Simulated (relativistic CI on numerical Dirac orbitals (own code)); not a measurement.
**Rg62+: computed level list**

These numbers are calculated, not measured: Dirac-Coulomb-Breit CI, separate exchange-only KLI orbitals for each configuration, model QED (radiative potential, 1s self-energy scaled to tabulated hydrogen-like ionisation energies up to Z = 110 and extrapolated), unscaled Slater integrals (own radial code, finite nucleus).

Configurations in the expansion (outside the closed core [Ar] 3d10): 4s²4p⁶4d¹⁰4f³, 4s²4p⁶4d⁹4f⁴, 4s²4p⁶4d¹⁰4f²5s, 4s²4p⁵4d¹⁰4f⁴, 4s²4p⁶4d¹⁰4f²5p, 4s²4p⁶4d¹⁰4f5s², 4s²4p⁴4d¹⁰4f⁵, 4s4p⁶4d¹⁰4f⁴, 4s²4p⁶4d⁹4f³5s, 4s²4p⁶4d¹⁰4f5s5p, 4s²4p⁶4d¹⁰4f²5d, 4s²4p⁶4d⁹4f²5s², 4s²4p⁶4d⁹4f³5p, 4s²4p⁶4d¹⁰4f5s5d, 4s²4p⁶4d¹⁰4f5p², 4s²4p⁶4d¹⁰4f²5f, 4s²4p⁶4d¹⁰4f²5g, 4p⁶4d¹⁰4f⁵, 4s²4p⁶4d¹⁰4f5p5d, 4s²4p⁵4d¹⁰4f³5s, 4s²4p⁶4d¹⁰4f²6s, 4s²4p⁵4d¹⁰4f²5s², 4s²4p⁶4d¹⁰4f5d², 4s²4p⁶4d¹⁰4f²6p, 4s²4p⁶4d¹⁰4f²6d, 4s²4p⁶4d¹⁰4f²6g, 4s4p⁶4d¹⁰4f²5s², 4s²4p⁶4d¹⁰4f²7s, 4p⁶4d¹⁰4f⁴5s. Levels of other configurations are missing.

The lowest level is 4s²4p⁶4d¹⁰4f³ ⁴I°9/2, with 55 % of that term; Hund's rules for 4s²4p⁶4d¹⁰4f³ give ⁴I° with J = 9/2, in agreement.

```
No.  Configuration  Term     J  E (cm⁻¹)    %  Next component (%)  Landé g  Lifetime (s)
  1  4s²4p⁶4d¹⁰4f³   ⁴I°   9/2         0   55              36 ²H°    0.820              
  2  4s²4p⁶4d¹⁰4f³   ²D°   3/2     85293   45              30 ⁴F°    0.813              
  3  4s²4p⁶4d¹⁰4f³   ²F°   5/2    140721   40              38 ⁴G°    0.814      1.97e-02
  4  4s²4p⁶4d¹⁰4f³   ⁴I°  11/2    322475   84              14 ²H°    0.975      1.07e-06
  5  4s²4p⁶4d¹⁰4f³   ²G°   9/2    364294   35              33 ⁴I°    0.984      1.83e-06
  6  4s²4p⁶4d¹⁰4f³   ²K°  13/2    395838   61              25 ⁴I°    0.987      2.25e-04
  7  4s²4p⁶4d¹⁰4f³   ⁴F°   5/2    398907   63              23 ²D°    0.998      1.91e-06
  8  4s²4p⁶4d¹⁰4f³   ²G°   7/2    401881   54              23 ⁴G°    0.978      6.70e-06
  9  4s²4p⁶4d¹⁰4f³   ⁴S°   3/2    402468   34              33 ⁴F°    1.231      2.03e-06
 10  4s²4p⁶4d¹⁰4f³   ²L°  15/2    433175   53              38 ²K°    1.001      2.95e-03
 11  4s²4p⁶4d¹⁰4f³   ⁴G°   7/2    443326   56              21 ²F°    1.061      1.55e-06
 12  4s²4p⁶4d¹⁰4f³   ⁴D°   5/2    465343   38              30 ²D°    1.071      1.67e-06
 13  4s²4p⁶4d¹⁰4f³   ⁴D°   1/2    465940   66              34 ²P°    0.212      2.39e-06
 14  4s²4p⁶4d¹⁰4f³   ⁴D°   3/2    466695   42              37 ²D°    1.029      4.64e-06
 15  4s²4p⁶4d¹⁰4f³   ²I°  11/2    467604   45              43 ²H°    1.025      3.89e-05
 16  4s²4p⁶4d¹⁰4f³   ²H°   9/2    503372   40              32 ²G°    1.046      6.86e-05
 17  4s²4p⁶4d¹⁰4f³   ²F°   7/2    635638   43              34 ⁴D°    1.177      9.74e-06
 18  4s²4p⁶4d¹⁰4f³   ⁴I°  13/2    676152   74              24 ²K°    1.055      6.86e-07
 19  4s²4p⁶4d¹⁰4f³   ²H°   9/2    721646   41              36 ⁴F°    1.065      8.36e-07
 20  4s²4p⁶4d¹⁰4f³   ⁴I°  15/2    732094   46              38 ²L°    1.070      1.50e-06
 21  4s²4p⁶4d¹⁰4f³   ²H°  11/2    733674   64              20 ⁴G°    1.095      1.46e-06
 22  4s²4p⁶4d¹⁰4f³   ⁴F°   7/2    737463   52              39 ²G°    1.071      9.09e-07
 23  4s²4p⁶4d¹⁰4f³   ⁴S°   3/2    750148   42              29 ²D°    1.293      8.95e-07
 24  4s²4p⁶4d¹⁰4f³   ²D°   5/2    775442   66              23 ⁴F°    1.162      1.44e-06
 25  4s²4p⁶4d¹⁰4f³   ⁴G°   9/2    776233   53              28 ²H°    1.110      9.35e-07
 26  4s²4p⁶4d¹⁰4f³   ²P°   1/2    797432   66              34 ⁴D°    0.429      1.43e-06
 27  4s²4p⁶4d¹⁰4f³   ²I°  11/2    797556   39              31 ⁴G°    1.072      1.68e-06
 28  4s²4p⁶4d¹⁰4f³   ²I°  13/2    801173   84              16 ²K°    1.043      2.55e-06
 29  4s²4p⁶4d¹⁰4f³   ²L°  17/2    809993  100                        1.048      2.79e-06
 30  4s²4p⁶4d¹⁰4f³   ²D°   3/2    822405   45              42 ⁴D°    0.994      8.02e-07
```

Energies count from the lowest computed level; ° marks odd parity; lifetimes are radiative, by E1, M1, E2, M2 decay to levels of this space only; some are left blank where a channel outside the calculation adds to the decay or the decay crosses a small, uncertain gap.

The mean weight of the leading LS term, summed over parents, in these 30 levels is 54 %, and that of the leading jj configuration (from the same eigenvectors) 98 %, so jj coupling describes them better and the LS labels are nominal.

At this charge energies of transitions that change n are usually good to better than 1 %, and those within a shell (Δn = 0) to a few per cent.

LS names give the leading component of a level, which can be under half, so a name can repeat, a term be missing and a line seem to break the LS rules.

Time and hardware: the run behind this took 27 s of wall time on one thread (processor not recorded).
